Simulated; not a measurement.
`Cl[SiH2]I` + `C[SiH2]C` → `C[SiH2]C[SiH2]Cl` + HI  (formal exchange of groups at the Si–I bond)

Isolated molecules relaxed with PBE0-D4/def2-TZVP; ΔE leaves out vibrations. CCSD(T)/CBS is the MP2 limit (def2-TZVPP, def2-QZVPP) plus CCSD(T) − MP2 in def2-TZVPP, frozen cores. DFT in def2-TZVPP. B3LYP here is the variant with VWN-RPA as its local correlation; programs differ in this. def2 core potentials past Kr. For I outer-core shells are correlated without core-valence functions, which leaves a few kJ/mol of doubt a bond. One conformer a species, not always the lowest.

```
             level  ΔE (kcal/mol)  difference from CCSD(T)/CBS
            PBE-D4           17.1                         -0.1
           PBE0-D4           17.2                          0.0
          B3LYP-D4           16.8                         -0.4
           ωB97M-V           16.3                         -0.9
            B2PLYP           17.3                          0.1
               PBE           17.8                          0.6
              PBE0           17.8                          0.6
     HF/def2-TZVPP           18.2                          1.0
SCS-MP2/def2-TZVPP           16.6                         -0.6
   CCSD/def2-TZVPP           15.3                         -1.9
     HF/def2-QZVPP           18.3                          1.1
    MP2/def2-QZVPP           18.3                          1.1
SCS-MP2/def2-QZVPP           17.7                          0.5
      HF/CBS(def2)           18.3                          1.1
     MP2/CBS(def2)           19.1                          1.9
    CCSD/CBS(def2)           17.4                          0.2
       CCSD(T)/CBS           17.2                            0
```

Largest T1 diagnostic among the species: 0.010.

The D4 term adds −0.9 kcal/mol with B3LYP and −0.6 kcal/mol with PBE0; it sums over pairs of atoms, weighted by their polarisabilities, and B3LYP, whose exchange is more repulsive, gets the larger term. In def2-TZVPP, CCSD(T) changes the Hartree–Fock value by −3.0 kcal/mol (the triples alone add −0.1 kcal/mol) and MP2 changes it by −1.2 kcal/mol.

CCSD(T)/CBS has its own doubt, a few kJ/mol and more with outer-core shells, so smaller differences from it don't rank the levels.

Wall-clock times of runs on species here (2 to 14 atoms): PBE-D4/def2-TZVPP single point (4 runs), 0.4 to 3.6 s each on 2 threads, plus one NVIDIA H100 GPU for one of the runs; CCSD(T)/def2-QZVPP single point, 2.6 s on 2 threads; B97M-V/def2-TZVPP single point (3 runs), 0.9 to 7 s each on 2 threads; wB97M-V/def2-TZVPP single point (4 runs), 1.2 to 8.5 s each on 2 threads, plus one NVIDIA H100 GPU for one of the runs; CCSD(T)/def2-TZVPP single point (4 runs), 0.8 to 37 s each on 2 threads, plus one NVIDIA H100 GPU for one of the runs; PBE0-D4/def2-TZVP vibrational analysis (3 runs), 3.6 to 87 s each on 2 threads. The processor was AMD EPYC 7R13 (where recorded). Some hosts and some GPUs were shared, and the program was a development build.
